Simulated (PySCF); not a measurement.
Isomers of C7H9NSe. Level of theory: PySCF, PBE0-D3(BJ)/def2-SVP geometry optimisation, gas phase. One conformer each; no zero-point energy, no entropy. No frequencies were run at this level. Point groups hold within 0.08 Å.

Question: Order them by energy at this level, lowest first, and give relative energies in kJ/mol.
A. `[CH2:1]=[CH:2][c:3]1[cH:4][n:5][se:6][c:7]1[CH2:8][CH3:9]` with C1–C2–C3–C4 -11°, Se6–C7–C8–C9 97°
B. `[CH2:1]=[C:2]([Se:3][CH3:4])[n:5]1[cH:6][cH:7][cH:8][cH:9]1` with C1–C2–Se3–C4 -15°, C1–C2–N5–C6 140°
C. `[CH3:1]/[CH:2]=[C:3](/[CH3:4])[c:5]1[cH:6][se:7][cH:8][n:9]1` with C2–C3–C5–C6 180°

Answer: C (0.0), B (28.5), A (29.3).

Neighbours about 10 kJ/mol apart or less (C=C([Se]C)n1cccc1 and C=Cc1cn[se]c1CC) can change places with a better method, another conformer or zero-point energy.

```
             SMILES       E (Eh)  E rel (kJ/mol)  dipole (D)  point group       A, B, C (MHz)
C/C=C(/C)c1c[se]cn1  -2727.25612             0.0        1.13           Cs  2572, 661.5, 529.6
  C=C([Se]C)n1cccc1  -2727.24526            28.5        2.31           C1  2982, 698.0, 596.4
    C=Cc1cn[se]c1CC  -2727.24497            29.3        2.84           C1  1596, 983.0, 639.9
```

Timing: 3 timed runs behind this (PBE0-D3(BJ)/def2-SVP geometry optimisation; inputs of 18 atoms) took 2 to 10 min of wall time each, on one thread of Arm Neoverse V1 (where recorded). Some hosts were shared with other jobs, which can slow a run.
